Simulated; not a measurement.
Reaction (ligand exchange at a B–C bond): `OC(F)BCl` + `OC(F)(F)F` → `FC(F)(F)OBCl` + `OCF`

Computed with an electronic-structure code on PBE0-D4/def2-TZVP structures; ΔE is electronic, products minus reactants. CCSD(T)/CBS adds triple-zeta CCSD(T) − MP2 to the extrapolated MP2 energy (def2 sets, frozen cores). Functionals use def2-TZVPP. One conformer a species, not always the lowest.

| level | ΔE (kcal/mol) |
| --- | --- |
| r2SCAN-D4 | -32.1 |
| CCSD/CBS(def2) | -32.1 |

What does CCSD(T)/CBS give? (Best estimate.)

The program gave: -31.9 kcal/mol. The listed levels differ from it by -0.2, -0.2 kcal/mol.

Largest T1 diagnostic among the species: 0.013.

From PBE to PBE0 (25 % exact exchange), in def2-TZVPP and without D4, ΔE moves by −1.0 kcal/mol. In def2-TZVPP, CCSD(T) changes the Hartree–Fock value by +2.2 kcal/mol (the triples alone add +0.2 kcal/mol) and MP2 changes it by +1.7 kcal/mol.

CCSD(T)/CBS has its own doubt, a few kJ/mol and more with outer-core shells, so smaller differences from it don't rank the levels.

Wall times of runs on species here (6 to 8 atoms): PBE0-D4/def2-TZVPP single point (4 runs), 0.9 to 3.9 s each; PBE0-D4/def2-TZVP vibrational analysis (3 runs), 24 s to 2 min each. They ran on 2 threads of AMD EPYC 7R13 or Arm Neoverse V2 (where recorded). Some hosts were shared, and the program was a development build.
